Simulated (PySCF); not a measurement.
PySCF job for Al2(mu-Me)2(Me)4 (C₆H₁₈Al₂), SMILES [CH3][Al]([CH3])[CH3].[CH3][Al]([CH3])[CH3] (of the two monomers; the molecule is their bridged dimer), neutral, multiplicity 1, PBE0/pcSseg-1. Geometry: PBE-D3(BJ)/def2-SVP. The isomer is the one that the SMILES or the coordinates give; other isomers of the formula were not compared.

```python
import numpy as np
from pyscf import gto, scf, dft
from pyscf.prop.nmr import rks as nmr

mol = gto.M(
    atom='''
    Al    1.30212772    0.00000000    0.00815292
    Al   -1.30212773    0.00000000    0.00815292
    C     0.00000000   -1.69792239   -0.24601987
    H     0.85953163   -2.21975999    0.23499937
    H    -0.85953163   -2.21975999    0.23499937
    H     0.00000000   -1.98659515   -1.31629723
    C     2.03513542   -0.00000000    1.83991991
    H     2.67531821    0.89004293    2.02349090
    H     1.24605162   -0.00000000    2.62107779
    H     2.67531821   -0.89004294    2.02349090
    C     2.42691118    0.00000000   -1.60958022
    H     3.08996365    0.89078198   -1.64553960
    H     3.08996364   -0.89078198   -1.64553961
    H     1.82477967   -0.00000001   -2.54258881
    C    -0.00000000    1.69792238   -0.24601986
    H    -0.85953163    2.21975999    0.23499937
    H     0.85953163    2.21975999    0.23499937
    H    -0.00000000    1.98659515   -1.31629723
    C    -2.03513541   -0.00000000    1.83991992
    H    -2.67531820    0.89004294    2.02349091
    H    -2.67531821   -0.89004294    2.02349091
    H    -1.24605161    0.00000000    2.62107779
    C    -2.42691118   -0.00000000   -1.60958022
    H    -3.08996365    0.89078197   -1.64553960
    H    -1.82477968   -0.00000001   -2.54258880
    H    -3.08996365   -0.89078198   -1.64553959
    ''',
    basis='pcSseg-1',
    charge=0,
    spin=0,
    max_memory=1600,
    verbose=3,
)
mf = dft.RKS(mol, xc='pbe0').density_fit(auxbasis='def2-universal-jkfit')
mf.grids.level = 3
mf.conv_tol = 1e-10
mf.max_cycle = 100
mf.kernel()
n = nmr.NMR(mf)
n.verbose = 2
n.max_cycle_cphf = 60
sigma = n.kernel()
print('atom   isotropic/ppm   span/ppm')
for i, s in enumerate(sigma):
    w = np.linalg.eigvalsh((s + s.T) / 2)
    print(f'{mol.atom_symbol(i):2s}{i + 1:3d} {w.mean():14.3f} {w[2] - w[0]:11.3f}')
```

Program output:

```
converged SCF energy = -723.805826503365
atom   isotropic/ppm   span/ppm
Al  1        410.580     162.518
Al  2        410.580     162.518
C   3        188.829      21.446
H   4         30.562      11.011
H   5         30.562      11.011
H   6         31.118      11.865
C   7        192.341       6.926
H   8         31.709      11.735
H   9         31.510      11.629
H  10         31.709      11.735
C  11        193.565       1.775
H  12         31.632      11.949
H  13         31.632      11.949
H  14         31.741      11.058
C  15        188.829      21.446
H  16         30.562      11.011
H  17         30.562      11.011
H  18         31.118      11.865
C  19        192.341       6.926
H  20         31.709      11.735
H  21         31.709      11.735
H  22         31.510      11.629
C  23        193.565       1.775
H  24         31.632      11.949
H  25         31.741      11.058
H  26         31.632      11.949
```

The calculation finished and met its thresholds.

Cost: around 6 core-minutes (rough).
